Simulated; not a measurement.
The input:
Input:
```yaml
crystal:
  periodic: [false, false, false]
  atoms:
    - {symbol: C, position_ang: [-1.35428229, -0.36386180, -0.28709225]}
    - {symbol: O, position_ang: [-0.29133729, -0.94245512, -0.00817677]}
    - {symbol: C, position_ang: [1.08830928, 0.02378173, 0.11819643]}
    - {symbol: O, position_ang: [0.89242212, 0.94538712, -0.04858728]}
    - {symbol: H, position_ang: [-1.54251422, 0.73160183, -0.51955528]}
    - {symbol: H, position_ang: [-2.08402914, -1.02008555, -0.41524050]}
    - {symbol: H, position_ang: [1.78837962, -0.59712884, 0.47099586]}
basis:
  gaussian:
    orbitals: pcseg-1.json
hamiltonian:
  xc: b3lyp
magnetization: {spin_polarized: true, initial_magnetization: 1}
relax: {}
```
The basis file holds pcseg-1 in the JSON format of the Basis Set Exchange.

What is the computed <S^2> (B3LYP/pcseg-1)?

0.754

What is the computed number of basis functions (B3LYP/pcseg-1)?

71

Estimate the total energy at the end of the optimisation that B3LYP/pcseg-1 returns for this input.

-228.3598 Eh

What Mulliken (on the basis functions themselves) charges in atom order does B3LYP/pcseg-1 give?

C1 0.02, O2 -0.41, C3 0.42, O4 -0.36, H5 0.13, H6 0.11, H7 0.09
